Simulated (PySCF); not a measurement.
H₄AlClO, singlet, at a GFN2-xTB geometry (such geometries of metal compounds can be far from the true shape), atoms displaced at random by about 0.03 Å a coordinate.

PySCF was given this input:
```python
from pyscf import gto, scf, dft

mol = gto.M(
    atom='''
Al    0.785110   -0.143963    0.057178
H     1.436204   -0.725593    1.392624
H     1.800625    0.494170   -0.927456
Cl   -1.011602   -0.838269   -0.614878
O     0.263138    1.534391    0.900571
H    -0.607398    1.935259    0.889158
H     0.879218    2.106875    1.250108
''',
    basis='sto-3g',
    charge=0,
    spin=0,
    verbose=4,
)

mf = dft.RKS(mol)
mf.xc = 'r2scan'
mf.kernel()
g = mf.nuc_grad_method()
grad = g.kernel()
```

Task: Give the nuclear repulsion energy at the level R2SCAN/STO-3G, gradient (PySCF).

Result: 147.2556 Eh

Task: Give the Mulliken (on the basis functions themselves) charges in atom order at the level R2SCAN/STO-3G, gradient.

Result: Al1 0.84, H2 -0.27, H3 -0.27, Cl4 -0.51, O5 -0.38, H6 0.29, H7 0.30

Task: Estimate the number of basis functions that R2SCAN/STO-3G, gradient returns for this input.

Result: 27

Task: What HOMO energy does R2SCAN/STO-3G, gradient give?

Result: -3.57 eV

Task: Give the HOMO-LUMO gap at the level R2SCAN/STO-3G, gradient.

Result: 8.83 eV
